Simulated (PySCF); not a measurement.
Mean harmonic wavenumber (cm⁻¹) of eight silicon and germanium compounds: PBE-D3(BJ) beside TPSSh-D3(BJ), computed with PySCF for isolated molecules in the bases named; differences from unrounded values. The eight are the first of their class met in an unordered collection, after screening for sound electronic states; none was chosen by its value. Each level has its own optimised geometry.

```json
[
 {"molecule": "C3H11NOSi, SMILES CC(C)O[SiH2]N", "basis": "def2-SVP", "TPSSh-D3(BJ)": "1383", "PBE-D3(BJ)": "1345", "difference": "-38"},
 {"molecule": "C₂H₇ClSi₂, SMILES [SiH2](Cl)[SiH2]C=C", "basis": "def2-SVP", "TPSSh-D3(BJ)": "1150", "PBE-D3(BJ)": "1110", "difference": "-40"},
 {"molecule": "C3H6GeO, SMILES C(#C)C[O][GeH3]", "basis": "def2-SVP", "TPSSh-D3(BJ)": "1207", "PBE-D3(BJ)": "1168", "difference": "-39"},
 {"molecule": "C3H7NSi, SMILES N#CCC[SiH3]", "basis": "def2-SVP", "TPSSh-D3(BJ)": "1306", "PBE-D3(BJ)": "1265", "difference": "-40"},
 {"molecule": "CH5F2NSi2, SMILES F[SiH2]/C=N/[SiH2]F", "basis": "def2-SVP", "TPSSh-D3(BJ)": "1000", "PBE-D3(BJ)": "962", "difference": "-38"},
 {"molecule": "Si(F)2(SiH3)2 (F₂H₆Si₃), SMILES F[Si](F)([SiH3])[SiH3]", "basis": "def2-SVP", "TPSSh-D3(BJ)": "918", "PBE-D3(BJ)": "879", "difference": "-39"},
 {"molecule": "C2H2O3Si, SMILES O=C1OC(=O)[SiH2]1", "basis": "def2-SVP", "TPSSh-D3(BJ)": "937", "PBE-D3(BJ)": "901", "difference": "-35"},
 {"molecule": "C4H10Si2, SMILES C#CCC([SiH3])[SiH3]", "basis": "def2-SVP", "TPSSh-D3(BJ)": "1200", "PBE-D3(BJ)": "1160", "difference": "-39"}
]
```

PBE-D3(BJ) lies below TPSSh-D3(BJ) in 8 and above it in 0 of the eight; the mean signed difference is -38 and the largest -40 cm⁻¹.
